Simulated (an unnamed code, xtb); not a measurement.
PBE against PBE0 for C2H10OSi2 (SMILES OCC([SiH3])[SiH3]), multiplicity 1. Each level is taken at its own relaxed geometries (xtb for GFN2-xTB; the unnamed code for the rest; where no basis is named, def2-TZVP; DFT functionals carry a dispersion term only where D3 is named).

The structure compared is the lowest at PBE0 among those that both levels reach and that pass the checks made (modes over 15 cm⁻¹, clear bonding, no singlet with degenerate open orbitals and, where defined, T1 under 0.022 for singlets or 0.03 for open shells and <S²> within 0.1 of the pure value). Its geometry at PBE0:

```xyz
15

O      1.8174     0.6553     1.2300
C      0.4082     0.5050     1.2207
C     -0.0517     0.4295    -0.2242
Si    -1.8875     0.0585    -0.3692
Si     0.9637    -0.8413    -1.1855
H      2.1318     0.6025     2.1359
H     -0.0718     1.3499     1.7337
H      0.1181    -0.4134     1.7517
H      0.1118     1.4033    -0.7040
H     -2.3482     0.3102    -1.7586
H     -2.6737     0.9180     0.5605
H     -2.1601    -1.3633    -0.0212
H      2.2908    -0.3262    -1.6026
H      1.1348    -2.0606    -0.3507
H      0.2165    -1.2274    -2.4167
```
Charge 0, spin multiplicity 1.

At PBE another end (same bonds; that end against this one: another conformation, C–C–O–H torsions 62° against 172°; C1) lies 0.2 kcal/mol lower; it is left out because the other level gives no like end that passes the checks.

```
quantity                                                                                                                          GFN2-xTB    PBE   PBE0  PBE − PBE0
--------------------------------------------------------------------------------------------------------------------------------  --------  -----  -----  ----------
OCC([SiH3])[SiH3] (C1) above OCC([SiH3])[SiH3] (C1) [another conformation, C–C–O–H torsions 83° against 174°] (kcal/mol)              -0.9    0.2    1.0        -0.7
OCC([SiH3])[SiH3] (C1) above OCC([SiH3])[SiH3] (C1) [another conformation, O–C–C–Si torsions 67/168° against 50/174°] (kcal/mol)       0.1    0.2    0.5        -0.3
OCC([SiH3])[SiH3] (C1) above OCC([SiH3])[SiH3] (C1) [another conformation, O–C–C–Si torsions 48/77° against 50/174°] (kcal/mol)       -0.9    0.5    0.6        -0.2
mean C–C bond (Å)                                                                                                                    1.517  1.526  1.518      +0.008
mean C–H bond (Å)                                                                                                                    1.098  1.107  1.099      +0.008
mean C–Si bond (Å)                                                                                                                   1.904  1.897  1.884      +0.013
mean O–C bond (Å)                                                                                                                    1.413  1.436  1.417      +0.019
mean O–H bond (Å)                                                                                                                    0.963  0.972  0.960      +0.012
mean Si–H bond (Å)                                                                                                                   1.465  1.497  1.488      +0.009
highest mode (cm⁻¹)                                                                                                                   3547   3696   3867        -171
harmonic zero-point energy (kcal/mol)                                                                                                66.68  66.87  69.19       -2.32
```

Energy differences are electronic, without zero-point terms. The ab initio and DFT runs are restricted. Only some starts were tried; other isomers or loose complexes may lie lower. Modes are matched by rank, not by symmetry. 

PBE0 is itself an approximate functional, so these are differences between two approximations. Differences are taken before rounding.
Bonds are judged by distance (1.2 times the sum of covalent radii, 1.32 for bridging hydrogen, 1.5 where pieces are held stiffly; atoms across a flat four-ring of two O, N, S or halogen bridges, and doubly bridged s-block atoms, are not joined).
